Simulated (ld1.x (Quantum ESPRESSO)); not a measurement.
**Pseudopotential generation for Tm (Z = 69): PAW, LDA (PZ), fully relativistic.**

ld1.x (Quantum ESPRESSO) 7.5 was run on this input:

```
&input
   title='Tm', zed=69., rel=2, dft='PZ', iswitch=3,
   config='[Xe] 4f13 5d0 6s0 6p0', rel_dist='average',
   nld=7, rlderiv=3.80, eminld=-5.0, emaxld=5.0, deld=0.02
 /
 &inputp
   pseudotype=3, lpaw=.true., tm=.true., lloc=-2, rcloc=2.70,
   nlcc=.true., new_core_ps=.true.,
   which_augfun='BG', rmatch_augfun=0.65,
   file_pseudopw='Tm.UPF', file_wfcaegen='ae.wfc', file_wfcncgen='nc.wfc', file_beta='beta', file_chi='chi', file_wfcusgen='us.wfc'
 /
8
6S  1  0   0.00   0.00  2.95  3.50  0.0
6S  1  0   0.00  -0.80  2.95  3.50  0.0
5P  2  1   6.00   0.00  1.90  2.00  0.0
6P  3  1   0.00   0.00  1.90  2.00  0.0
5D  3  2   0.00   0.00  2.55  2.90  0.0
5D  3  2   0.00  -0.40  2.55  2.90  0.0
4F  4  3  13.00   0.00  0.70  0.75  0.0
4F  4  3   0.00   0.85  0.70  0.75  0.0
 &test
   configts(1)='4f13 5p6 5d0 6s0 6p0'
 /
```

Command:

```bash
ld1.x < Tm.in > Tm.out
```

Output (shortened: banner, matrices, multipoles, cross overlaps and the repeated all-electron block are left out):

```
Program LD1 v.7.5
     --------------------------- All-electron run ----------------------------

     Tm
     dirac relativistic calculation

     atomic number is 69.00
     dft =PZ   lsd =0 sic =0 latt =0  beta=0.20 tr2=1.0E-14
     Exchange-correlation= PZ
                           (   1   1   0   0   0   0   0)
     mesh =1269 r(mesh) = 101.07810 a.u. xmin = -7.00 dx = 0.01250
     1 Ry =  13.60569312 eV, c = 137.03599908

     n l j   nl                  e(Ry)          e(Ha)          e(eV)
     Spin orbit split results
     1 0 0.5 1S 1( 2.00)     -4349.7513     -2174.8756    -59181.3807
     2 0 0.5 2S 1( 2.00)      -734.4130      -367.2065     -9992.1985
     2 1 0.5 2P 1( 2.00)      -700.2675      -350.1337     -9527.6241
     2 1 1.5 2P 1( 4.00)      -628.3009      -314.1504     -8548.4686
     3 0 0.5 3S 1( 2.00)      -165.8309       -82.9155     -2256.2446
     3 1 0.5 3P 1( 2.00)      -150.7811       -75.3906     -2051.4816
     3 1 1.5 3P 1( 4.00)      -135.5896       -67.7948     -1844.7905
     4 0 0.5 4S 1( 2.00)       -33.4774       -16.7387      -455.4827
     4 1 0.5 4P 1( 2.00)       -27.4285       -13.7143      -373.1838
     4 1 1.5 4P 1( 4.00)       -23.9851       -11.9925      -326.3338
     3 2 1.5 3D 1( 4.00)      -109.8372       -54.9186     -1494.4116
     3 2 2.5 3D 1( 6.00)      -106.5142       -53.2571     -1449.2000
     5 0 0.5 5S 1( 2.00)        -5.0099        -2.5049       -68.1626
     5 1 0.5 5P 1( 2.00)        -3.3705        -1.6853       -45.8586
     5 1 1.5 5P 1( 4.00)        -2.9430        -1.4715       -40.0419
     4 2 1.5 4D 1( 4.00)       -14.0192        -7.0096      -190.7406
     4 2 2.5 4D 1( 6.00)       -13.3930        -6.6965      -182.2204
     4 3 2.5 4F 1( 5.57)        -1.3616        -0.6808       -18.5260
     4 3 3.5 4F 1( 7.43)        -1.2732        -0.6366       -17.3233
     5 2 1.5 5D 1( 0.00)        -1.0177        -0.5089       -13.8472
     5 2 2.5 5D 1( 0.00)        -0.9900        -0.4950       -13.4694
     6 0 0.5 6S 1( 0.00)        -1.1080        -0.5540       -15.0756
     6 1 0.5 6P 1( 0.00)        -0.7898        -0.3949       -10.7454
     6 1 1.5 6P 1( 0.00)        -0.7363        -0.3682       -10.0184
     Averaged results
     1 0     1S 1( 2.00)     -4349.7513     -2174.8756    -59181.3807
     2 0     2S 1( 2.00)      -734.4130      -367.2065     -9992.1985
     2 1     2P 1( 6.00)      -652.2897      -326.1449     -8874.8538
     3 0     3S 1( 2.00)      -165.8309       -82.9155     -2256.2446
     3 1     3P 1( 6.00)      -140.6534       -70.3267     -1913.6875
     4 0     4S 1( 2.00)       -33.4774       -16.7387      -455.4827
     4 1     4P 1( 6.00)       -25.1329       -12.5664      -341.9505
     3 2     3D 1(10.00)      -107.8434       -53.9217     -1467.2847
     5 0     5S 1( 2.00)        -5.0099        -2.5049       -68.1626
     5 1     5P 1( 6.00)        -3.0855        -1.5428       -41.9808
     4 2     4D 1(10.00)       -13.6434        -6.8217      -185.6285
     4 3     4F 1(13.00)        -1.3111        -0.6556       -17.8388
     5 2     5D 1( 0.00)        -1.0011        -0.5005       -13.6205
     6 0     6S 1( 0.00)        -1.1080        -0.5540       -15.0756
     6 1     6P 1( 0.00)        -0.7541        -0.3771       -10.2607

     final scf error:  3.5E-15 reached in  31 iterations

     Etot =  -27146.006054 Ry,  -13573.003027 Ha, -369340.227887 eV

     Ekin =   30057.453970 Ry,   15028.726985 Ha,  408952.494770 eV
     Encl =  -67239.502885 Ry,  -33619.751442 Ha, -914840.041992 eV
     Eh   =   10592.124104 Ry,    5296.062052 Ha,  144113.190077 eV
     Exc  =    -556.081243 Ry,    -278.040621 Ha,   -7565.870743 eV

     normalization and overlap integrals

     s(1S/1S) =  1.000000  <r> =   0.0200  <r2> =    0.0005  r(max) =   0.0126
     s(2S/2S) =  1.000000  <r> =   0.0843  <r2> =    0.0085  r(max) =   0.0718
     s(2P/2P) =  1.000000  <r> =   0.0701  <r2> =    0.0061  r(max) =   0.0545
     s(2P/2P) =  1.000000  <r> =   0.0775  <r2> =    0.0073  r(max) =   0.0603
     s(3S/3S) =  1.000000  <r> =   0.2207  <r2> =    0.0558  r(max) =   0.2026
     s(3P/3P) =  1.000000  <r> =   0.2104  <r2> =    0.0515  r(max) =   0.1903
     s(3P/3P) =  1.000000  <r> =   0.2243  <r2> =    0.0584  r(max) =   0.2051
     s(4S/4S) =  1.000000  <r> =   0.4980  <r2> =    0.2804  r(max) =   0.4623
     s(4P/4P) =  1.000000  <r> =   0.5063  <r2> =    0.2922  r(max) =   0.4681
     s(4P/4P) =  1.000000  <r> =   0.5386  <r2> =    0.3304  r(max) =   0.4921
     s(3D/3D) =  1.000000  <r> =   0.1974  <r2> =    0.0458  r(max) =   0.1618
     s(3D/3D) =  1.000000  <r> =   0.2017  <r2> =    0.0477  r(max) =   0.1638
     s(5S/5S) =  1.000000  <r> =   1.2296  <r2> =    1.7049  r(max) =   1.0952
     s(5P/5P) =  1.000000  <r> =   1.3863  <r2> =    2.1884  r(max) =   1.1953
     s(5P/5P) =  1.000000  <r> =   1.4982  <r2> =    2.5568  r(max) =   1.2884
     s(4D/4D) =  1.000000  <r> =   0.5655  <r2> =    0.3718  r(max) =   0.4983
     s(4D/4D) =  1.000000  <r> =   0.5769  <r2> =    0.3869  r(max) =   0.5045
     s(4F/4F) =  1.000000  <r> =   0.7884  <r2> =    0.8460  r(max) =   0.4921
     s(4F/4F) =  1.000000  <r> =   0.8082  <r2> =    0.8964  r(max) =   0.4983
     s(5D/5D) =  1.000000  <r> =   2.3619  <r2> =    6.5685  r(max) =   1.8513
     s(5D/5D) =  1.000000  <r> =   2.4215  <r2> =    6.8972  r(max) =   1.8982
     s(6S/6S) =  1.000000  <r> =   3.2231  <r2> =   11.6357  r(max) =   2.8674
     s(6P/6P) =  1.000000  <r> =   3.8801  <r2> =   16.9351  r(max) =   3.4587
     s(6P/6P) =  1.000000  <r> =   4.1205  <r2> =   19.0919  r(max) =   3.6818

     ------------------------ End of All-electron run ------------------------

     --------------------- Generating PAW atomic setup --------------------

      Generating local potential from pseudized AE potential:
      Matching radius rcloc =   2.7000
      Enforcing V''(0)=0 (lloc=-2)

      Local pseudo, rcloc= 2.694 Estimated cut-off energy=     4.17 Ry

      Computing core charge for nlcc:

       r > 0.64 : true rho core
      Core charge pseudized with two Bessel functions
      Integrated core pseudo-charge :  29.01

     Fully relativistic calculation: |psi|^2

     Wfc 6S LC norm =  0.99994962 SC norm =  0.00004913 missing  0.00000125
     Speed at rcutus      0.315 a.u.,  v/c =  0.002296,  (v/c)^2 =  0.00000527

     Wfc 5P LC norm =  0.99975460 SC norm =  0.00024540 missing  0.00000000
     Speed at rcutus      0.271 a.u.,  v/c =  0.001975,  (v/c)^2 = -0.00000390

     Wfc 5P LC norm =  0.99978954 SC norm =  0.00021045 missing  0.00000001
     Speed at rcutus      0.253 a.u.,  v/c =  0.001847,  (v/c)^2 =  0.00000341

     Wfc 6P LC norm =  0.99996354 SC norm =  0.00003620 missing  0.00000025
     Speed at rcutus      0.301 a.u.,  v/c =  0.002194,  (v/c)^2 =  0.00000481

     Wfc 6P LC norm =  0.99996666 SC norm =  0.00003049 missing  0.00000285
     Speed at rcutus      0.166 a.u.,  v/c =  0.001214,  (v/c)^2 =  0.00000147

     Wfc 5D LC norm =  0.99991941 SC norm =  0.00008054 missing  0.00000005
     Speed at rcutus      0.452 a.u.,  v/c =  0.003300,  (v/c)^2 =  0.00001089

     Wfc 5D LC norm =  0.99992372 SC norm =  0.00007525 missing  0.00000103
     Speed at rcutus      0.470 a.u.,  v/c =  0.003427,  (v/c)^2 =  0.00001174

     Wfc 4F LC norm =  0.99932481 SC norm =  0.00067519 missing  0.00000000
     Speed at rcutus      4.509 a.u.,  v/c =  0.032904,  (v/c)^2 =  0.00108270

     Wfc 4F LC norm =  0.99934402 SC norm =  0.00065596 missing  0.00000002
     Speed at rcutus      4.512 a.u.,  v/c =  0.032924,  (v/c)^2 =  0.00108398
      Wfc-us  6S rcutus= 3.459  Estimated cut-off energy=     4.03 Ry
      Wfc-us  6S rcutus= 3.459  Estimated cut-off energy=     4.70 Ry
      Wfc-us  5P rcutus= 1.995  Estimated cut-off energy=    21.03 Ry
      Wfc-us  5P rcutus= 1.995  Estimated cut-off energy=    20.71 Ry
      Wfc-us  6P rcutus= 1.995  Estimated cut-off energy=    38.09 Ry
      Wfc-us  6P rcutus= 1.995  Estimated cut-off energy=    35.42 Ry
      Wfc-us  5D rcutus= 2.903  Estimated cut-off energy=    13.79 Ry
      Wfc-us  5D rcutus= 2.903  Estimated cut-off energy=    13.75 Ry
      Wfc-us  5D rcutus= 2.903  Estimated cut-off energy=    19.48 Ry
      Wfc-us  5D rcutus= 2.903  Estimated cut-off energy=    18.55 Ry
      Wfc-us  4F rcutus= 0.753  Estimated cut-off energy=   274.77 Ry
      Wfc-us  4F rcutus= 0.753  Estimated cut-off energy=   274.53 Ry
      Wfc-us  4F rcutus= 0.753  Estimated cut-off energy=   285.14 Ry
      Wfc-us  4F rcutus= 0.753  Estimated cut-off energy=   284.15 Ry

     Required augmentation: BG   radius:    0.650000
     Message from routine us2paw:
     WARNING: using Bloechl style augmentation functions is not a good idea, as analytical overlap are not implemented in pwscf: use BESSEL or GAUSS instead.
     Message from routine us2paw:
     WARNING: using Bloechl style augmentation functions is not a good idea, as analytical overlap are not implemented in pwscf: use BESSEL or GAUSS instead.
     Message from routine us2paw:
     WARNING: using Bloechl style augmentation functions is not a good idea, as analytical overlap are not implemented in pwscf: use BESSEL or GAUSS instead.
     Message from routine us2paw:
     WARNING: using Bloechl style augmentation functions is not a good idea, as analytical overlap are not implemented in pwscf: use BESSEL or GAUSS instead.
     [... 1 repeated lines left out ...]
     WARNING: using Bloechl style augmentation functions is not a good idea, as analytical overlap are not implemented in pwscf: use BESSEL or GAUSS instead.
     [... 1 repeated lines left out ...]
     WARNING: using Bloechl style augmentation functions is not a good idea, as analytical overlap are not implemented in pwscf: use BESSEL or GAUSS instead.
     [... 1 repeated lines left out ...]
     WARNING: using Bloechl style augmentation functions is not a good idea, as analytical overlap are not implemented in pwscf: use BESSEL or GAUSS instead.
     [... 1 repeated lines left out ...]
     WARNING: using Bloechl style augmentation functions is not a good idea, as analytical overlap are not implemented in pwscf: use BESSEL or GAUSS instead.
     [... 1 repeated lines left out ...]
     WARNING: using Bloechl style augmentation functions is not a good idea, as analytical overlap are not implemented in pwscf: use BESSEL or GAUSS instead.
     [... 1 repeated lines left out ...]
     WARNING: using Bloechl style augmentation functions is not a good idea, as analytical overlap are not implemented in pwscf: use BESSEL or GAUSS instead.
     [... 1 repeated lines left out ...]
     WARNING: using Bloechl style augmentation functions is not a good idea, as analytical overlap are not implemented in pwscf: use BESSEL or GAUSS instead.
     [... 1 repeated lines left out ...]
     WARNING: using Bloechl style augmentation functions is not a good idea, as analytical overlap are not implemented in pwscf: use BESSEL or GAUSS instead.
     [... 1 repeated lines left out ...]
     WARNING: using Bloechl style augmentation functions is not a good idea, as analytical overlap are not implemented in pwscf: use BESSEL or GAUSS instead.
     [... 1 repeated lines left out ...]
     WARNING: using Bloechl style augmentation functions is not a good idea, as analytical overlap are not implemented in pwscf: use BESSEL or GAUSS instead.
     [... 1 repeated lines left out ...]
     WARNING: using Bloechl style augmentation functions is not a good idea, as analytical overlap are not implemented in pwscf: use BESSEL or GAUSS instead.
     [... 1 repeated lines left out ...]
     WARNING: using Bloechl style augmentation functions is not a good idea, as analytical overlap are not implemented in pwscf: use BESSEL or GAUSS instead.
     [... 1 repeated lines left out ...]
     WARNING: using Bloechl style augmentation functions is not a good idea, as analytical overlap are not implemented in pwscf: use BESSEL or GAUSS instead.
     [... 1 repeated lines left out ...]
     WARNING: using Bloechl style augmentation functions is not a good idea, as analytical overlap are not implemented in pwscf: use BESSEL or GAUSS instead.
     [... 1 repeated lines left out ...]
     WARNING: using Bloechl style augmentation functions is not a good idea, as analytical overlap are not implemented in pwscf: use BESSEL or GAUSS instead.
     [... 1 repeated lines left out ...]
     WARNING: using Bloechl style augmentation functions is not a good idea, as analytical overlap are not implemented in pwscf: use BESSEL or GAUSS instead.
     [... 1 repeated lines left out ...]
     WARNING: using Bloechl style augmentation functions is not a good idea, as analytical overlap are not implemented in pwscf: use BESSEL or GAUSS instead.
     [... 1 repeated lines left out ...]
     WARNING: using Bloechl style augmentation functions is not a good idea, as analytical overlap are not implemented in pwscf: use BESSEL or GAUSS instead.
     [... 1 repeated lines left out ...]
     WARNING: using Bloechl style augmentation functions is not a good idea, as analytical overlap are not implemented in pwscf: use BESSEL or GAUSS instead.
     [... 1 repeated lines left out ...]
     WARNING: using Bloechl style augmentation functions is not a good idea, as analytical overlap are not implemented in pwscf: use BESSEL or GAUSS instead.
     [... 1 repeated lines left out ...]
     WARNING: using Bloechl style augmentation functions is not a good idea, as analytical overlap are not implemented in pwscf: use BESSEL or GAUSS instead.
     [... 1 repeated lines left out ...]
     WARNING: using Bloechl style augmentation functions is not a good idea, as analytical overlap are not implemented in pwscf: use BESSEL or GAUSS instead.
     [... 1 repeated lines left out ...]
     WARNING: using Bloechl style augmentation functions is not a good idea, as analytical overlap are not implemented in pwscf: use BESSEL or GAUSS instead.
     [... 1 repeated lines left out ...]
     WARNING: using Bloechl style augmentation functions is not a good idea, as analytical overlap are not implemented in pwscf: use BESSEL or GAUSS instead.
     [... 1 repeated lines left out ...]
     WARNING: using Bloechl style augmentation functions is not a good idea, as analytical overlap are not implemented in pwscf: use BESSEL or GAUSS instead.
     [... 1 repeated lines left out ...]
     WARNING: using Bloechl style augmentation functions is not a good idea, as analytical overlap are not implemented in pwscf: use BESSEL or GAUSS instead.
     Gaussians generated with zeta:    79.964867

     Estimated PAW energy = -863.737803 Ryd

     ------------------- End of pseudopotential generation -------------------

     Computing logarithmic derivative in   3.79872
     Computing logarithmic derivative in   3.79872
     Computing the partial wave expansion
     R is outside the sphere for l=    0 j= 0.50
     R is outside the sphere for l=    0 j= 0.50
     R is outside the sphere for l=    1 j= 0.50
     R is outside the sphere for l=    1 j= 0.50
     R is outside the sphere for l=    1 j= 1.50
     R is outside the sphere for l=    1 j= 1.50
     R is outside the sphere for l=    2 j= 1.50
     R is outside the sphere for l=    2 j= 1.50
     R is outside the sphere for l=    2 j= 2.50
     R is outside the sphere for l=    2 j= 2.50
     R is outside the sphere for l=    3 j= 2.50
     R is outside the sphere for l=    3 j= 2.50
     R is outside the sphere for l=    3 j= 3.50
     R is outside the sphere for l=    3 j= 3.50

     ---------------------- Testing the pseudopotential ----------------------

     Tm
     dirac relativistic calculation

     atomic number is 69.00   valence charge is 21.00
     dft = SLA  PZ   NOGX NOGC   lsd =0 sic =0 latt =0  beta=0.20 tr2=1.0E-14
     mesh =1269 r(mesh) = 101.07810 xmin = -7.00 dx = 0.01250

     n l  j  nl             e AE (Ry)       e PS (Ry)    De AE-PS (Ry)
     4 3 2.5 4F   1( 5.57)       -1.36164       -1.36164        0.00000
     4 3 3.5 4F   1( 7.43)       -1.27324       -1.27324        0.00000
     2 1 0.5 5P   1( 2.00)       -3.37054       -3.37054       -0.00000
     2 1 1.5 5P   1( 4.00)       -2.94302       -2.94302       -0.00000
     3 2 1.5 5D   1( 0.00)       -1.01775       -1.01775       -0.00000
     3 2 2.5 5D   1( 0.00)       -0.98998       -0.98998        0.00000
     1 0 0.5 6S   1( 0.00)       -1.10804       -1.10804        0.00000
     3 1 0.5 6P   1( 0.00)       -0.78977       -0.78977       -0.00000
     3 1 1.5 6P   1( 0.00)       -0.73634       -0.73634       -0.00000

     eps = 8.2E-15  iter =  5

     Etot =  -27146.006054 Ry,  -13573.003027 Ha, -369340.227887 eV
     Etotps =  -863.737802 Ry,    -431.868901 Ha,  -11751.751468 eV

     Ekin =     755.693154 Ry,     377.846577 Ha,   10281.729152 eV
     Encl =   -1401.678716 Ry,    -700.839358 Ha,  -19070.810469 eV
     Ehrt =     338.329003 Ry,     169.164502 Ha,    4603.200594 eV
     Ecxc =    -556.081243 Ry,    -278.040622 Ha,   -7565.870746 eV
     (Ecc =    -114.535046 Ry,     -57.267523 Ha,   -1558.328693 eV)

     ---------------------- End of pseudopotential test ----------------------
```

Generation and configuration tests took about 3.1 s on one core of a shared server CPU.
